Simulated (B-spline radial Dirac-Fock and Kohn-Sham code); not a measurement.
Compton profile of Cm²²⁺

System: Cm²²⁺, [Xe] 4f14 5d6.

Input of the calculation (task.json; shells as n, l, electrons):

```json
{"items": [{
  "Z": 96,
  "q": 22,
  "cfg": [[1, 0, 2], [2, 0, 2], [2, 1, 6], [3, 0, 2], [3, 1, 6], [3, 2, 10], [4, 0, 2], [4, 1, 6], [4, 2, 10], [4, 3, 14], [5, 0, 2], [5, 1, 6], [5, 2, 6]],
  "A": 247,
  "rrms": 5.8153,
  "do": ["scatter"],
  "s": [0.0, 0.05, 0.1, 0.15, 0.2, 0.25, 0.3, 0.35, 0.4, 0.45, 0.5, 0.6, 0.7, 0.8, 0.9, 1.0, 1.1, 1.2, 1.4, 1.6, 1.8, 2.0, 2.5, 3.0, 3.5, 4.0, 5.0, 6.0],
  "pz": [0, 0.1, 0.14, 0.19, 0.26, 0.36, 0.5, 0.7, 0.96, 1.3, 1.8, 2.5, 3.5, 4.9, 6.7, 9.3, 13.0, 18.0, 24.0, 34.0, 47.0],
  "hv_scatter": [2000, 5000, 10000, 17479.3, 20000, 30000, 500000, 1000000]
}]}
```

Run with: `python xray_run.py task.json out`

The computed values come from a radial finite-basis atomic code: the impulse approximation on Dirac-Fock orbitals of the configuration average with a finite nucleus. pz is in atomic units of momentum; subshell profiles are per electron, for a selection of subshells; open shells are spread over both j values by their weights.

| pz | J total | J 3d3/2 | J 4p3/2 | J 4d3/2 | J 5d5/2 |
| --- | --- | --- | --- | --- | --- |
| 0 | 4.446 | 0.0230 | 0.0743 | 0.0546 | 0.117 |
| 0.36 | 4.432 | 0.0230 | 0.0743 | 0.0546 | 0.117 |
| 0.5 | 4.418 | 0.0230 | 0.0743 | 0.0546 | 0.117 |
| 0.7 | 4.391 | 0.0230 | 0.0743 | 0.0546 | 0.117 |
| 0.96 | 4.340 | 0.0230 | 0.0742 | 0.0546 | 0.117 |
| 1.3 | 4.246 | 0.0230 | 0.0740 | 0.0546 | 0.116 |
| 1.8 | 4.047 | 0.0230 | 0.0732 | 0.0546 | 0.113 |
| 2.5 | 3.663 | 0.0230 | 0.0707 | 0.0544 | 0.102 |
| 3.5 | 3.035 | 0.0230 | 0.0633 | 0.0534 | 0.0679 |
| 4.9 | 2.367 | 0.0230 | 0.0466 | 0.0492 | 0.0235 |
| 6.7 | 1.861 | 0.0228 | 0.0241 | 0.0380 | 0.00756 |
| 9.3 | 1.271 | 0.0221 | 0.00790 | 0.0188 | 0.00637 |
| 13 | 0.7356 | 0.0195 | 0.00563 | 0.00473 | 0.00188 |
| 18 | 0.4062 | 0.0139 | 0.00342 | 0.00224 | 0.000544 |
| 24 | 0.2240 | 0.00759 | 0.000866 | 0.00195 | 0.000482 |
| 34 | 0.09912 | 0.00223 | 0.000385 | 0.000742 | 0.000179 |
| 47 | 0.04249 | 0.000436 | 0.000270 | 0.000153 | 3.37e-05 |

J(0) = 4.446. The 5p3/2 subshell gives the largest part, 13 %.

Mean momentum ⟨p⟩ by subshell (a.u.): 1s1/2 121, 2s1/2 43.0, 2p1/2 55.5, 2p3/2 43.5, 3s1/2 21.1, 3p1/2 25.1, 3p3/2 21.5, 3d3/2 25.9, 3d5/2 24.8, 4s1/2 11.4, 4p1/2 12.8, 4p3/2 11.4, 4d3/2 12.8, 4d5/2 12.4, 4f5/2 13.7, 4f7/2 13.4, 5s1/2 6.10, 5p1/2 6.63, 5p3/2 6.04, 5d3/2 6.45, 5d5/2 6.28.
